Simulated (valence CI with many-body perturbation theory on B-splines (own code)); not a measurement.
Hs CIV: calculated level list

Calculated by configuration interaction combined with many-body perturbation theory (CI+MBPT): three valence electrons over a frozen Dirac-Fock core [He], a basis of 11 s, 11 p, 10 d, 8 f, 5 g, 2 h functions for each j, with the one-electron correlation potential Σ1 (screened to all orders), the two-electron term Σ2, the three-electron term Σ3, Breit, model QED; selected single and double excitations, second order for the rest, scaled by the run's own slope (own B-spline code, finite nucleus).

No measured spectrum was set against this ion. As an estimate, large intervals hold to a few tenths of a per cent, small ones and those within an open d or f shell to about a per cent.

Levels 181 to 195 of 195, with energies above the lowest level, (2s^2 2p1/2) J=1/2. "Leading %" is the weight of the configuration and term that name the level; weights of strongly mixed levels are sums over their largest components and can fall short, so below about 35 % the name and the second component can differ from the true leading terms, or belong to a minority configuration. In the jj column 3d3/2^4 stands for four electrons in 3d with j = 3/2.

| No. | Configuration | Term | J | E (Ry) | Leading % | Second component | Leading jj | g |
| --- | --- | --- | --- | --- | --- | --- | --- | --- |
| 181 | 2s.2p.5f | 2F | 7/2 | 3122.6 | 31 | 30 % 2s.2p.5f 4D | 2s 2p1/2 5f7/2 (100 %) | 1.131 |
| 182 | 2s.2p.5g | 2H° | 9/2 | 3122.6 | 43 | 29 % 2s.2p.5g 4H° | 2s 2p1/2 5g7/2 (100 %) | 0.951 |
| 183 | 2s.2p.5g | 4H° | 7/2 | 3122.6 | 32 | 32 % 2s.2p.5g 2G° | 2s 2p1/2 5g7/2 (100 %) | 0.898 |
| 184 | 2s.2p.5g | 2F° | 5/2 | 3122.6 | 44 | 42 % 2s.2p.5g 4G° | 2s 2p1/2 5g7/2 (100 %) | 0.781 |
| 185 | 2s.2p.5f | 2D | 5/2 | 3122.7 | 42 | 26 % 2s.2p.5f 2F | 2s 2p1/2 5f7/2 (100 %) | 1.108 |
| 186 | 2s.2p.5g | 2H° | 11/2 | 3125.2 | 44 | 29 % 2s.2p.5g 4H° | 2s 2p1/2 5g9/2 (100 %) | 1.120 |
| 187 | 2s.2p.5g | 4F° | 9/2 | 3125.2 | 32 | 32 % 2s.2p.5g 2G° | 2s 2p1/2 5g9/2 (100 %) | 1.104 |
| 188 | 2s.2p.5g | 2F° | 7/2 | 3125.2 | 42 | 25 % 2s.2p.5g 2G° | 2s 2p1/2 5g9/2 (100 %) | 1.075 |
| 189 | 2p2.5p | 2P° | 3/2 | 3145.4 | 37 | 18 % 2p2.5p 4D° | 2p1/2^2 5p3/2 (98 %) | 1.321 |
| 190 | 2p2.5d | 2D | 3/2 | 3146.2 | 44 | 31 % 2p2.5d 4F | 2p1/2^2 5d3/2 (98 %) | 0.786 |
| 191 | 2p2.5d | 2D | 5/2 | 3156.0 | 38 | 17 % 2p2.5d 4D | 2p1/2^2 5d5/2 (98 %) | 1.188 |
| 192 | 2p2.5f | 2F° | 5/2 | 3156.3 | 43 | 28 % 2p2.5f 4G° | 2p1/2^2 5f5/2 (98 %) | 0.845 |
| 193 | 2p2.5f | 2F° | 7/2 | 3160.7 | 39 | 16 % 2p2.5f 2G° | 2p1/2^2 5f7/2 (98 %) | 1.131 |
| 194 | 2p2.5g | 2G | 7/2 | 3160.7 | 42 | 27 % 2p2.5g 4H | 2p1/2^2 5g7/2 (98 %) | 0.877 |
| 195 | 2p2.5g | 2G | 9/2 | 3163.3 | 39 | 17 % 2p2.5g 4F | 2p1/2^2 5g9/2 (98 %) | 1.100 |

Cost: the run behind this needed 88 s (wall time) on one thread of Arm Neoverse V1. The host was shared with other jobs.
